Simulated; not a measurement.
Reactions of FGaH7NSi2, SMILES `F[SiH2][N]([SiH3])[GaH2]`.

Computed with an electronic-structure code on PBE0-D4/def2-TZVP structures; ΔE is electronic, products minus reactants. CCSD(T)/CBS adds triple-zeta CCSD(T) − MP2 to the extrapolated MP2 energy (def2 sets, frozen cores). This one scheme is used for every species. For Ga, Se outer-core shells are correlated without core-valence functions, which leaves a few kJ/mol of doubt a bond. Scalar relativity is left out up to krypton. Each species was taken in one conformer, which may not be the lowest.

| reaction | CCSD(T)/CBS(def2) (kcal/mol) |
| --- | --- |
| `F[SiH2][N]([SiH3])[GaH2]` + H₂Se → `[GaH2][SeH]` + `F[SiH2]N[SiH3]` | ? |
| `F[SiH2][N]([SiH3])[GaH2]` + `N#CO` → `N#C[O][GaH2]` + `F[SiH2]N[SiH3]` | -8.8 |
| `F[SiH2][N]([SiH3])[GaH2]` + `BO` → `B[O][GaH2]` + `F[SiH2]N[SiH3]` | 1.7 |
| `F[SiH2][N]([SiH3])[GaH2]` + `C=N` → `C=[N][GaH2]` + `F[SiH2]N[SiH3]` | ? |
| `F[SiH2][N]([SiH3])[GaH2]` + `[SiH3]C1CO1` → `F[SiH2]C1CO1` + `[SiH3][N]([SiH3])[GaH2]` | 4.7 |
| `F[SiH2][N]([SiH3])[GaH2]` + `[SiH3]SS` → `F[SiH2]SS` + `[SiH3][N]([SiH3])[GaH2]` | 4.4 |
| `F[SiH2][N]([SiH3])[GaH2]` + `[SiH3]CS` → `[SiH3]C[S][GaH2]` + `F[SiH2]N[SiH3]` | -8.8 |
| `F[SiH2][N]([SiH3])[GaH2]` + `C[SiH2]S[SiH3]` → `C[SiH2]S[SiH2]F` + `[SiH3][N]([SiH3])[GaH2]` | 3.3 |

Problem. Fill in the missing values. (Estimate.)

Solution. The program gave: `F[SiH2][N]([SiH3])[GaH2]` + H₂Se → `[GaH2][SeH]` + `F[SiH2]N[SiH3]`: -12.3 kcal/mol; `F[SiH2][N]([SiH3])[GaH2]` + `C=N` → `C=[N][GaH2]` + `F[SiH2]N[SiH3]`: +9.0 kcal/mol.

Largest T1 diagnostic: 0.017, for `C=[N][GaH2]`.

Wall times of runs on species here (3 to 12 atoms): PBE0-D4/def2-TZVP relaxation (19 runs), 3.7 s to 2.9 min each on 2 to 4 threads, plus one NVIDIA H100 GPU for 3 of the runs; PBE0-D4/def2-TZVP vibrational analysis (16 runs), 4.5 s to 2.8 min each on 2 to 4 threads, plus one NVIDIA H100 GPU for one of the runs. They ran on various AMD EPYC, Arm Neoverse and Intel Xeon processors (where recorded). Some hosts and some GPUs were shared, and the program was a development build.
